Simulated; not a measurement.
Species: Ru IV. Configuration: [Kr] 4d5. All-electron calculation, non-relativistic Kohn-Sham, TPSS, spin-polarised, spherical densities, point nucleus; open shells are filled with parallel spins first (spin-orbit coupling, left out, can overturn this in heavy ions); meta-GGA in the generalised Kohn-Sham scheme; relativity is left out, which matters for an element this heavy. Program: a radial shooting solver on a logarithmic mesh with Libxc functionals.

Unscreened Slater integrals over Kohn-Sham orbitals (eV). They are taken over the spin-up orbitals.

F0(4d,4d): 17.398
F2(4d,4d): 8.8255
F4(4d,4d): 5.8074
F0(4d,4p): 19.236
F2(4d,4p): 9.6433
G1(4d,4p): 12.153
G3(4d,4p): 7.4621
F0(4d,4s): 19.759
G2(4d,4s): 9.0434
F0(4d,3d): 23.385
F2(4d,3d): 4.4477
F4(4d,3d): 1.9386
G0(4d,3d): 1.4172
G2(4d,3d): 1.6157
G4(4d,3d): 1.2222
F0(4p,4p): 21.816
F2(4p,4p): 11.527
F0(4p,4s): 22.596
G1(4p,4s): 15.473
F0(4p,3d): 28.238
F2(4p,3d): 6.5103
G1(4p,3d): 2.0598
G3(4p,3d): 1.9977
F0(4s,4s): 23.476
F0(4s,3d): 29.978
G2(4s,3d): 2.3200
F0(3d,3d): 64.528
F2(3d,3d): 31.997
F4(3d,3d): 20.377

Derived for the open shells (J is the average intra-shell exchange parameter used in DFT+U). 4d: Racah B = F2/49 - 5 F4/441 = 0.1143 eV, C = 35 F4/441 = 0.4609 eV, C/B = 4.03, F4/F2 = 0.658, J = (F2 + F4)/14 = 1.045 eV.

Timing: the calculation behind this took 0.17 s on one thread (processor not recorded).
